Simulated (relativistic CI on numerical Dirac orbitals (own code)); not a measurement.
## Judd-Ofelt analysis for Bk⁵⁺

These numbers are calculated, not measured: Dirac-Coulomb-Breit CI, orbitals from a KLI potential per configuration, a model potential for QED, valence Slater integrals scaled by 0.85 (own radial code, finite nucleus).

Configuration 5f6 alone, in intermediate coupling. Take Ω₂ = 6.36, Ω₄ = 4.1, Ω₆ = 4.31 (10⁻²⁰ cm²) and refractive index n = 2.01 as given. A_ED = 64π⁴e²ν³ n(n² + 2)²/[27h(2J + 1)] Σ Ω_λ |U^λ|², in Gaussian units with ν in cm⁻¹, and A_MD is n³ times the free-ion magnetic-dipole rate; a dash marks a rate that is forbidden or under 2 % of the level's free-ion decay.

Emitting level 5G_2 at 29379 cm⁻¹ (radiative decay alone: multiphonon quenching in a host is left out, and the level can lie too high or too low):

| To | ν (cm⁻¹) | U² squared | U⁴ squared | U⁶ squared | Free-ion A(M1) (s⁻¹) |
| --- | --- | --- | --- | --- | --- |
| 5D_0 | 29379 | 0.0199 | 0.0000 | 0.0000 | - |
| 7F_1 | 24786 | 0.0030 | 0.0000 | 0.0000 | 36.6 |
| 7F_2 | 20698 | 0.0002 | 0.0054 | 0.0000 | 19.5 |
| 7F_3 | 17354 | 0.0016 | 0.0040 | 0.0000 | - |
| 7F_4 | 14602 | 0.0000 | 0.0039 | 0.0040 | - |
| 7F_5 | 12471 | 0.0000 | 0.0030 | 0.0010 | - |
| 7F_0 | 12020 | 0.0367 | 0.0000 | 0.0000 | - |
| 7F_6 | 11544 | 0.0000 | 0.0040 | 0.0782 | - |
| 5D_1 | 5430 | 0.0075 | 0.0000 | 0.0000 | - |
| 5L_6 | 4256 | 0.0000 | 0.0256 | 0.4052 | - |

**Question.** Give the rates, branching ratios and the radiative lifetime.

**Answer.** The rates are:

```json
{"To": "5D_0", "λ (nm)": "340", "A_ED (s⁻¹)": "3780", "A_MD (s⁻¹)": "0", "β (%)": "58.6"}
{"To": "7F_1", "λ (nm)": "403", "A_ED (s⁻¹)": "346", "A_MD (s⁻¹)": "297", "β (%)": "10.0"}
{"To": "7F_2", "λ (nm)": "483", "A_ED (s⁻¹)": "246", "A_MD (s⁻¹)": "158", "β (%)": "6.3"}
{"To": "7F_3", "λ (nm)": "576", "A_ED (s⁻¹)": "163", "A_MD (s⁻¹)": "0", "β (%)": "2.5"}
{"To": "7F_4", "λ (nm)": "685", "A_ED (s⁻¹)": "123", "A_MD (s⁻¹)": "0", "β (%)": "1.9"}
{"To": "7F_5", "λ (nm)": "802", "A_ED (s⁻¹)": "38", "A_MD (s⁻¹)": "0", "β (%)": "0.6"}
{"To": "7F_0", "λ (nm)": "832", "A_ED (s⁻¹)": "478", "A_MD (s⁻¹)": "0", "β (%)": "7.4"}
{"To": "7F_6", "λ (nm)": "866", "A_ED (s⁻¹)": "641", "A_MD (s⁻¹)": "0", "β (%)": "9.9"}
{"To": "5D_1", "λ (nm)": "1842", "A_ED (s⁻¹)": "9", "A_MD (s⁻¹)": "0", "β (%)": "0.1"}
{"To": "5L_6", "λ (nm)": "2350", "A_ED (s⁻¹)": "168", "A_MD (s⁻¹)": "0", "β (%)": "2.6"}
```

τ_rad = 1.55e-04 s. Computed level positions enter as ν³, so measured ones would change the rates. For the strongest line (340 nm) and an assumed effective width Δλ = 3.5 nm (300 cm⁻¹), the Füchtbauer-Ladenburg formula σ = λ⁴A/(8πcn²Δλ) gives a peak emission cross-section of 0.48 × 10⁻²⁰ cm².

Cost: the calculation behind this took 0.19 s of wall time on one thread (processor not recorded).
